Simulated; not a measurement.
Species: Si29H34(Br)2 nanodot, groups spread as far apart as possible, charge 0, multiplicity 1, gas phase. Level: PBE-D3(BJ)/def2-SVP.  1 Ha = 27.2114 eV.

| state (all at the geometry of the parent) | total energy (Ha) |
|---|---|
| parent, N electrons | -13556.38734 |
| N − 1 electrons | -13556.11015 |
| N + 1 electrons | -13556.43933 |

The Kohn–Sham HOMO–LUMO gap of the parent is 3.46 eV, and the atom farthest from the centroid lies 5.9 Å from it.

Q: Work out the vertical ionisation energy, the vertical electron affinity and the fundamental gap. Read what the fundamental gap exceeds the Kohn–Sham gap by as a charging energy e²/C, and give C and the radius of a conducting sphere of that capacitance.

A: IE = E(N − 1) − E(N) = 0.27719 Ha = 7.54 eV. EA = E(N) − E(N + 1) = 0.05199 Ha = 1.41 eV. Both are measured against an electron at rest far away. Fundamental gap IE − EA = 6.13 eV. The basis has no diffuse functions, which puts the anion too high, so the affinity is too small and the gap too large. Charging energy U = 6.13 − 3.46 = 2.67 eV. C = e²/U = 0.1602 aF·eV / 2.67 eV = 0.060 aF. A sphere has C = 4πε₀R, so R = 14.40 eV·Å / U = 5.4 Å, against 5.9 Å to the farthest nucleus. The reading is a model: it holds as far as a semilocal functional adds the electron as a classical charge, and a dielectric around the species lowers U.
